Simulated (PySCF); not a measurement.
Cartesian coordinates (Å):
```xyz
4

O      0.3528     0.8748     0.0040
Al    -0.2441    -0.6048    -0.0041
H      0.7110     1.7622     0.0126
H     -0.8198    -2.0321    -0.0125
```
Charge +1, spin multiplicity 1.

### Question
What is the computed LUMO, HOMO, HOMO–LUMO gap and total energy (B3LYP-D3(BJ)/def2-TZVP run with PySCF)?

### Answer

| Quantity | Value |
|---|---|
| LUMO | -8.14 eV |
| HOMO | -15.92 eV |
| HOMO–LUMO gap | 7.78 eV |
| total energy | -8671.28 eV |
